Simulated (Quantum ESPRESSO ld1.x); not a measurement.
Species: the protactinium ion Pa83+. Configuration: [He] 2s2 2p4 (the NIST ground configuration).

All-electron calculation, scalar-relativistic Kohn-Sham, LDA (Slater exchange, VWN5 correlation), spin-polarised, spherical densities, point nucleus; open shells are filled with parallel spins first. Program: ld1.x of Quantum ESPRESSO 7.5.

Energy parts (Ry):
| part | energy |
|---|---|
| total | -31481.226 |
| kinetic | 39625.714 |
| electron-nucleus | -72275.052 |
| Hartree | 1441.795 |
| exchange-correlation | -273.683 |

Orbitals (lengths in bohr, moments of r in powers of bohr; r(max) is where P^2 peaks; r(90%) holds 90 % of the orbital's charge):
\begin{tabular}{lrrrrrr}
orbital & occ. & eigenvalue (Ry) & <r> & <r^4> & r(90%) & r(max) \\ \hline
1s up & 1 & -9007.44 & 0.01384 & 2.054e-07 & 0.0256 & 0.0083 \\
1s down & 1 & -9003.98 & 0.01384 & 2.052e-07 & 0.0256 & 0.0083 \\
2s up & 1 & -2188.90 & 0.05702 & 0.00002575 & 0.0888 & 0.049 \\
2s down & 1 & -2183.77 & 0.05707 & 0.00002585 & 0.0888 & 0.049 \\
2p up & 3 & -1937.93 & 0.05259 & 0.00002227 & 0.0856 & 0.041 \\
2p down & 1 & -1932.14 & 0.05265 & 0.00002241 & 0.0857 & 0.041 \\
\end{tabular}

The highest occupied level is 2p down at -26288 eV. Spin moment in Bohr magnetons: 2. Summed over all electrons, <r^2> = 0.02177 bohr^2, which gives a Langevin (diamagnetic) susceptibility term of -0.0172 x 10^-6 cm^3/mol.

The run behind this took 0.58 s (wall time) on one thread (processor not recorded).
